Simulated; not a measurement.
Input:

Input:
```yaml
crystal:
  periodic: [false, false, false]
  atoms:
    - {symbol: Pb, position_ang: [-0.00000000, -0.00000000, -0.42772181]}
    - {symbol: Cl, position_ang: [0.00000000, 0.00000000, 2.06312872]}
basis:
  gaussian:
    orbitals: def2-TZVPD
hamiltonian:
  xc: {name: wB97X-V}
total_charge: -1
magnetization: {spin_polarized: true, initial_magnetization: 2}
```

Which total energy does the run end on?

-653.06916 Eh (wB97X-V/def2-TZVPD). The basis has 102 functions.
